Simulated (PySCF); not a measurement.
**Excitation energy of Po by level of theory**

Po [Xe] 4f14 5d10 6s2 6p4 (3P) → Po [Xe] 4f14 5d10 6s1 6p4 7s1 (5P), as a difference of total energies. All numbers are calculated (PySCF 2.14, scalar relativity by spin-free X2C-1e, in aug-cc-pwCVTZ-DK3). The calculations carry no spin-orbit coupling.

| method | excitation energy (eV) |
| --- | --- |
| UHF | 15.511 |
| PW91 | 16.544 |
| TPSS | 16.554 |

Spin-orbit coupling is strong in these open shells (close to jj coupling). The scalar numbers leave it out and a first-order estimate fails, so it can dominate the gap to the real levels.

The upper state lies above the first ionisation limit, where it may autoionise and the basis confines it. A Rydberg-like electron needs more diffuse functions than a valence basis has.

The promoted electron is Rydberg-like, and one or two diffuse shells describe it only roughly, which tends to raise the upper state.
